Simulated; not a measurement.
Input (CCSD(T)/def2-SVPD):

Input:
```yaml
crystal:
  periodic: [false, false, false]
  atoms:
    - {symbol: Ag, position_ang: [-0.00000000, -0.00000000, -0.63988361]}
    - {symbol: C, position_ang: [0.00000000, 0.00000000, 1.51185450]}
    - {symbol: O, position_ang: [0.00000000, 0.00000000, 2.62542533]}
basis:
  gaussian:
    orbitals: def2-SVPD
total_charge: 1
magnetization: {spin_polarized: true, initial_magnetization: 2}
correlation: {method: ccsd_t, electrons: outside_noble_gas}
```

End of the output:

```
reference -7029.85137540 eV, -258.3422730416 hartree; 11, 9 occupied and 60, 62 virtual orbitals, 759 factors
second order -13.71639041 eV of doubles, -0.00000000 eV of singles
coupled cluster: 0.36 GiB planned
cycle   1  -13.78032769 eV  change   -1.9e-1 eV  update   2.0e-2
cycle   2  -13.79659210 eV  change   -1.6e-2 eV  update   6.3e-3
cycle   3  -13.79729698 eV  change   -7.0e-4 eV  update   2.7e-3
cycle   4  -13.79945773 eV  change   -2.2e-3 eV  update   1.2e-3
cycle   5  -13.80007134 eV  change   -6.1e-4 eV  update   6.7e-4
cycle   6  -13.80092487 eV  change   -8.5e-4 eV  update   3.9e-4
cycle   7  -13.80117696 eV  change   -2.5e-4 eV  update   1.4e-4
cycle   8  -13.80121158 eV  change   -3.5e-5 eV  update   5.6e-5
cycle   9  -13.80124452 eV  change   -3.3e-5 eV  update   2.1e-5
cycle  10  -13.80123198 eV  change    1.3e-5 eV  update   1.1e-5
perturbative correction -0.45105590 eV, -0.0165759986 hartree
Total energy: -7044.10366328 eV, -258.8660349606 hartree
```

This state (charge 1, triplet) is run at the relaxed geometry of the species with charge 1 and multiplicity 1, and is a spin state other than that species' own.
